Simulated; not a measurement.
Values are calculated unless marked as measured or tabulated.
Q: Species: Mt. Configuration: [Rn] 5f14 6d7 7s2 (a chosen configuration; the ground configuration is not known). Level of theory: Dirac Kohn-Sham, BP86, spin-unpolarised, spherical densities, finite nucleus; open shells fill j = l - 1/2 first; Fermi nuclear charge, rms radius 6.02 fm (estimated from 0.836 A^(1/3) + 0.57 fm) (a radial shooting solver on a logarithmic mesh with Libxc functionals). Some entries of the table are withheld. Estimate them.

orbital,occ.,eigenvalue (eV),<r> (bohr)
1s1/2,2,(1),0.01034
2s1/2,2,-35638.98,0.04245
2p1/2,2,-34687.25,0.03319
2p3/2,4,-25388.61,0.04605
3s1/2,2,-9467.408,0.1121
3p1/2,2,-9003.242,0.1038
3p3/2,4,-6769.714,0.1267
3d3/2,4,-6038.700,(2)
3d5/2,6,-5643.858,(3)
4s1/2,2,-2654.866,0.2407
4p1/2,2,-2429.538,0.2364
4p3/2,4,-1800.551,0.2786
4d3/2,4,-1448.156,0.2703
4d5/2,6,-1343.611,0.2818
4f5/2,6,-880.3984,0.2615
4f7/2,8,-850.0082,0.2669
5s1/2,2,(4),0.4793
5p1/2,2,-564.6396,(5)
5p3/2,4,-388.9477,(6)
5d3/2,4,-244.3893,(7)
5d5/2,6,-219.1353,(8)
6s1/2,2,-110.6898,1.003
6p1/2,2,-76.8453,1.082
5f5/2,6,-51.5901,0.7681
5f7/2,8,-46.6782,0.7878
6p3/2,4,-43.4701,1.330
7s1/2,2,-8.1401,2.705
6d3/2,4,-7.1783,1.900
6d5/2,3,-5.0053,2.088

A: 
(1) 1s1/2 eigenvalue (eV): -177796.8
(2) 3d3/2 <r> (bohr): 0.1082
(3) 3d5/2 <r> (bohr): 0.1145
(4) 5s1/2 eigenvalue (eV): -663.6359
(5) 5p1/2 <r> (bohr): 0.4884
(6) 5p3/2 <r> (bohr): 0.5730
(7) 5d3/2 <r> (bohr): 0.6108
(8) 5d5/2 <r> (bohr): 0.6372

The calculation behind this took 0.25 s (wall time) on one thread (processor not recorded).
